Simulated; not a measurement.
Reaction (redistribution): `O[SiH2][CH2][GeH3]` + `CN([SiH3])[SiH2]O` → `C[N]([SiH3])[GeH3]` + `O[SiH2]C[SiH2]O`

Isolated molecules relaxed with PBE0-D4/def2-TZVP; ΔE leaves out vibrations. CCSD(T)/CBS is the MP2 limit (def2-TZVPP, def2-QZVPP) plus CCSD(T) − MP2 in def2-TZVPP, frozen cores. Functionals use def2-TZVPP. For Ge outer-core shells are correlated without core-valence functions, which leaves a few kJ/mol of doubt a bond. Scalar relativity is left out up to krypton. Each species was taken in one conformer, which may not be the lowest.

| level | ΔE (eV) |
| --- | --- |
| PBE | 0.36 |
| MP2/def2-TZVPP | 0.37 |
| SCS-MP2/def2-TZVPP | 0.37 |
| CCSD/CBS(def2) | 0.39 |

(1) What does CCSD(T)/CBS give? (Estimate.)

Largest T1 diagnostic among the species: 0.011.

Answers

(1) The calculation gave: +0.38 eV. The listed levels differ from it by -0.02, -0.01, -0.01, 0.01 eV.

The D4 term adds −0.04 eV with B3LYP and −0.02 eV with PBE0; it sums over pairs of atoms, weighted by their polarisabilities, and B3LYP, whose exchange is more repulsive, gets the larger term.

B3LYP here is the variant with VWN-RPA as its local correlation; programs differ in this.

CCSD(T)/CBS has its own doubt, a few kJ/mol and more with outer-core shells, so smaller differences from it don't rank the levels.

Wall times of runs on species here (12 to 14 atoms): PBE0-D4/def2-TZVPP single point (4 runs), 3.1 to 20 s each on 2 to 4 threads, plus one NVIDIA H100 GPU for 2 of the runs; PBE0-D4/def2-TZVP vibrational analysis, 9.5 min on 4 threads. They ran on various AMD EPYC processors. The hosts and some GPUs were shared, so the times are rough. The program was a development build.
